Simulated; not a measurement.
Species: C4H10OSi (charge 0, singlet). SMILES: O=C(C)C[SiH2]C

Atoms: C1, Si2, C3, C4, C5, O6, H7, H8, H9, H10, H11, H12, H13, H14, H15, H16. Bonds: C1-Si2, C1-H7, C1-H8, C1-H9, Si2-C3, Si2-H10, Si2-H11, C3-C4, C3-H12, C3-H13, C4-C5, C4-O6, C5-H14, C5-H15, C5-H16.

Optimised bond lengths (Å) and angles (degrees) at several levels: PBE/def2-TZVP with the program; B3LYP-D3(BJ)/def2-TZVP with the program; wB97X-V/def2-TZVP with the program.

```json
[
 {"coordinate": "C1-Si2", "PBE/def2-TZVP": "[?]", "B3LYP-D3(BJ)/def2-TZVP": "1.867", "wB97X-V/def2-TZVP": "1.866"},
 {"coordinate": "C1-H7", "PBE/def2-TZVP": "[?]", "B3LYP-D3(BJ)/def2-TZVP": "1.092", "wB97X-V/def2-TZVP": "1.094"},
 {"coordinate": "C1-H9", "PBE/def2-TZVP": "[?]", "B3LYP-D3(BJ)/def2-TZVP": "1.091", "wB97X-V/def2-TZVP": "1.094"},
 {"coordinate": "Si2-C3", "PBE/def2-TZVP": "[?]", "B3LYP-D3(BJ)/def2-TZVP": "1.901", "wB97X-V/def2-TZVP": "1.897"},
 {"coordinate": "Si2-H10", "PBE/def2-TZVP": "[?]", "B3LYP-D3(BJ)/def2-TZVP": "1.484", "wB97X-V/def2-TZVP": "1.487"},
 {"coordinate": "Si2-H11", "PBE/def2-TZVP": "[?]", "B3LYP-D3(BJ)/def2-TZVP": "1.485", "wB97X-V/def2-TZVP": "1.490"},
 {"coordinate": "C3-C4", "PBE/def2-TZVP": "[?]", "B3LYP-D3(BJ)/def2-TZVP": "1.503", "wB97X-V/def2-TZVP": "1.506"},
 {"coordinate": "C4-C5", "PBE/def2-TZVP": "[?]", "B3LYP-D3(BJ)/def2-TZVP": "1.512", "wB97X-V/def2-TZVP": "1.513"},
 {"coordinate": "Si2-C1-H7", "PBE/def2-TZVP": "[?]", "B3LYP-D3(BJ)/def2-TZVP": "111.1", "wB97X-V/def2-TZVP": "111.1"},
 {"coordinate": "Si2-C1-H8", "PBE/def2-TZVP": "[?]", "B3LYP-D3(BJ)/def2-TZVP": "110.7", "wB97X-V/def2-TZVP": "110.7"}
]
```

Complete the blanks.


- C1-Si2, PBE/def2-TZVP: 1.875
- C1-H7, PBE/def2-TZVP: 1.099
- C1-H9, PBE/def2-TZVP: 1.099
- Si2-C3, PBE/def2-TZVP: 1.911
- Si2-H10, PBE/def2-TZVP: 1.498
- Si2-H11, PBE/def2-TZVP: 1.500
- C3-C4, PBE/def2-TZVP: 1.508
- C4-C5, PBE/def2-TZVP: 1.517
- Si2-C1-H7, PBE/def2-TZVP: 110.8
- Si2-C1-H8, PBE/def2-TZVP: 110.8
